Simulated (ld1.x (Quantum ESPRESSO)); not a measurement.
## Which change was made? (Np, ultrasoft)

Np, ultrasoft, made with ld1.x (Quantum ESPRESSO) 7.5 (LDA (PZ), scalar-relativistic). Core [Xe] 4f14 5d10, reference 5f4 6s2 6p6 6d1 7s1.75 7p0.25. Waves: 6s (bound): rcut 1.80, rcutus 2.00 bohr; 7s (bound): rcut 1.80, rcutus 2.00 bohr; 6p (bound): rcut 2.50, rcutus 2.80 bohr; 7p (bound): rcut 2.50, rcutus 2.80 bohr; 6d (bound): rcut 2.10, rcutus 2.80 bohr; 6d channel at 0.45 Ry: rcut 2.10, rcutus 2.80 bohr; 5f (bound): rcut 1.35, rcutus 1.50 bohr; 5f channel at 0.85 Ry: rcut 1.35, rcutus 1.50 bohr. Local part: all-electron potential smoothed inside 2.25 bohr (lloc = -1). Core correction: none. Augmentation charge: PSQ, inside the norm-conserving radii.

Cutoffs, loose and tight: the cutoffs (Ry, on a coarse ladder) from which the occupation-weighted sum of valence levels, in a spherical-Bessel basis at the reference potential, stays within 10 and 1 mRy of its value at 400 Ry. They do not see the model core or the augmentation charge, which bear on the density cutoff. Test errors are all-electron minus pseudo excitation energies from the reference, over the configurations 5f4 6s2 6p6 6d1 7s2 7p0; 5f4 6s2 6p6 6d1 7s1 7p0; 5f4 6s2 6p6 6d1 7s0 7p0; 5f4 6s2 6p6 6d2 7s1 7p0; 5f4 6s2 6p6 6d1 7s0 7p1; 5f5 6s2 6p6 6d0 7s2 7p0; 5f4 6s2 6p6 6d0 7s2 7p0 (two spin-polarised tests are not counted in the largest error); variants that change the core or the reference have their own tests. The largest error is taken over the tests solved by every variant that gives reliable tests at all, those not shown here included: 5f4 6s2 6p6 6d1 7s0 7p0; 5f4 6s2 6p6 6d1 7s0 7p1; 5f4 6s2 6p6 6d1 7s1 7p0; 5f4 6s2 6p6 6d1 7s2 7p0; 5f4 6s2 6p6 6d2 7s1 7p0.

The base gives: outcome: generated, overlap not positive; bound ghosts: not determined (overlap not positive); largest test error (meV): -13.

(1) After one change the result is: outcome: generated; cutoff, loose: 60 Ry; cutoff, tight: 100 Ry; bound ghosts: none; largest test error (meV): -14. Which change was it?
A. local potential all-electron potential smoothed inside 3.16 bohr (lloc = -1)
B. augmentation built from norm-conserving waves at rcut, not smoothed further
C. type TM; waves now 6s (bound): rc 2.00 bohr; 6p (bound): rc 2.80 bohr; 6d (bound): rc 2.80 bohr; 5f (bound): rc 1.50 bohr; local potential all-electron potential smoothed inside 1.90 bohr (lloc = -2)

## Answers

(1) A. The others give: augmentation built from norm-conserving waves at rcut, not smoothed further → outcome: failed: chargeps: negative rho | type TM; waves now 6s (bound): rc 2.00 bohr; 6p (bound): rc 2.80 bohr; 6d (bound): rc 2.80 bohr; 5f (bound): rc 1.50 bohr; local potential all-electron potential smoothed inside 1.90 bohr (lloc = -2) → outcome: generated; cutoff, loose: 110 Ry; cutoff, tight: 120 Ry; bound ghosts: none; largest test error (meV): +235. A file whose overlap is not positive is unfit for use, and its test errors describe a broken file.

Timing: 4 timed runs behind this (1 unconverged or failed) lasted 0.82 to 5.3 s of wall time each, on one thread (processor not recorded).
